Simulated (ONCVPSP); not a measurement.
U, ONCV: configuration errors across variants

ONCVPSP 4.0.1 input, shortened (lines: element, Z, core and valence counts, functional; n l f; lmax; l rc ep ncon nbas qcut; lloc lpopt rc5 dvloc0; l nproj debl; icmod fcfact rcfact), PBE, scalar-relativistic:

```
  U 92.00   13    5        4      upf
    1    0    2.00
    2    0    2.00
    2    1    6.00
    3    0    2.00
    3    1    6.00
    3    2   10.00
    4    0    2.00
    4    1    6.00
    4    2   10.00
    4    3   14.00
    5    0    2.00
    5    1    6.00
    5    2   10.00
    5    3    3.00
    6    0    2.00
    6    1    6.00
    6    2    1.00
    7    0    2.00
    3
    0    2.40    0.00    3    7    6.10
    1    2.30    0.00    5    8    5.30
    2    3.90    0.00    4    9    3.60
    3    1.80    0.00    4    9    9.70
    4    5    1.55   -1.00
    0    2    3.70
    1    2    0.50
    2    2    3.60
    3    2    0.50
    1    0.70    0.00
```

In the p channel the program set the typed energies aside and used -0.854, 0.250 Ha.

All-electron excitation energies from the reference (eV): (1) 5f3 6s2 6p6 6d1 7s1 6.706; (2) 5f3 6s2 6p6 6d1 7s0 18.754; (3) 5f2 6s2 6p6 6d2 7s2 2.155.

2 further variants failed, have other tests or too few solved ones, and are left out.

A true bound ghost makes a file unfit for plane-wave use even where its test errors are small: the radial tests pick states by their node count and pass the ghost by.

Errors AE − PS in meV (a dash: test not solved or not reliable):

```tsv
change	(1)	(2)	(3)	bound ghosts	GHOST(+) flags above zero
base	-4.6	-16	-19	s	p, d
s: qcut 5.2; p: qcut 4.5; d: qcut 3; f: qcut 8.2	-18	-89	-64	s	p, d
s: qcut 5.9; p: qcut 5.1; d: qcut 3.5; f: qcut 9.4	-4.8	-17	-18	s	p, d
s: qcut 6.6; p: qcut 5.8; d: qcut 3.9; f: qcut 10.6	-4.5	-14	-12	s	p, d
```

Give the same row for: s: qcut 4.4; p: qcut 3.8; d: qcut 2.6; f: qcut 6.9.

-19, -98, -54; bound ghosts: s; GHOST(+) flags above zero: p, d.

Cost: 5 timed runs behind this took 7.5 s of wall time each, on one thread (processor not recorded).
